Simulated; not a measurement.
C₁₀ (the lowest singlet isomer of a short search). Charge 0, multiplicity 1. Geometry PBE-D4/def2-SVP, basis def2-TZVP.

```
atom   x (Å)   y (Å)   z (Å)
  C1  -0.063  -0.919   1.975
  C2   0.605  -0.311  -2.074
  C3   0.465  -1.658   1.037
  C4  -0.810   1.836   0.145
  C5   0.058   0.848  -1.824
  C6   0.878  -1.990  -0.156
  C7   0.847  -1.312  -1.271
  C8  -0.918   1.423   1.379
  C9  -0.504   1.796  -1.123
 C10  -0.559   0.287   1.913
```

```
run  HOMO (eV)  LUMO (eV)
  A      -7.69      -2.34
  B      -7.50      -2.53
  C      -6.76      -3.10
  D      -6.95      -2.97
  E      -6.98      -3.36
  F      -8.79      -1.37
```

B3LYP takes the VWN-RPA correlation. The structure comes from a short search, and lower isomers may exist.

Task: The runs used B3LYP, CAM-B3LYP, LDA (SPW92), PBE, PBE0, r2SCAN. Estimate which is which.

Result: A PBE0 (25 % exact exchange); B B3LYP (20 % exact exchange); C PBE (0 % exact exchange); D r2SCAN (0 % exact exchange); E LDA (SPW92) (0 % exact exchange); F CAM-B3LYP (range-separated). Exact exchange lowers occupied and raises empty levels; among semilocal functionals meta-GGAs tend to open the gap a little, and such runs are hard to tell apart. The gap grows from 3.62 eV (LDA (SPW92)) to 7.42 eV (CAM-B3LYP). The restricted singlet is unstable towards broken spin symmetry in Hartree–Fock (as tested in another run); at PBE0-D4/def2-TZVP, B3LYP-D4/def2-TZVP, PBE-D4/def2-TZVP, r2SCAN-D4/def2-TZVP and others this wasn't settled.

Run times: 6 timed runs behind this (inputs of 10 atoms) needed 2.5 to 9 s of wall time each (median 6.8 s), on 4 threads of Arm Neoverse V2. For example: PBE-D4/def2-TZVP single point, 4.9 s; B3LYP-D4/def2-TZVP single point, 6.5 s; PBE0-D4/def2-TZVP single point, 9 s; r2SCAN-D4/def2-TZVP single point, 9 s. Each time covers all that its run computed. The hosts were shared, and the program was a development build.
